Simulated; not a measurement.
Series SivinylX3: r2SCAN-D4/def2-TZVP single points on relaxed structures, gas phase. Binding counts from free atoms in the multiplicity of their measured ground term, without zero-point energy. A dash marks a value that wasn't run or was left out as unsound. The structures are stationary points that may keep the symmetry of their start.

| species | atoms | state | geometry | HOMO (eV) | LUMO (eV) | gap (eV) | vertical triplet (eV) | binding per atom (eV) | point group (within 0.1 Å) |
| --- | --- | --- | --- | --- | --- | --- | --- | --- | --- |
| Si(vinyl)(NCO)3 (C5H3N3O3Si) | 15 | singlet | PBE-D4/def2-SVP | -7.62 | -2.19 | 5.43 | 3.85 | 5.27 | – |
| Si(vinyl)(OMe)3 (C5H12O3Si) | 21 | singlet | PBE-D4/def2-SVP | -6.67 | -1.35 | 5.31 | 3.85 | 4.23 | – |
| Si(vinyl)(NHEt)3 (C8H21N3Si) | 33 | singlet | r2SCAN-D4/def2-SVP | -5.31 | -0.98 | 4.33 | – | 4.08 | – |

The gap (eV) runs from 4.33 (Si(vinyl)(NHEt)3) to 5.43 (Si(vinyl)(NCO)3).

Timing: 11 of the runs behind this took 3.1 s to 4.8 min of wall time each (median 17 s), on 2 to 4 threads of AMD EPYC 7R13 or Intel Xeon at 2.5 GHz, plus one NVIDIA H100 GPU for 8 of the runs. Shared hosts and GPUs; development build.
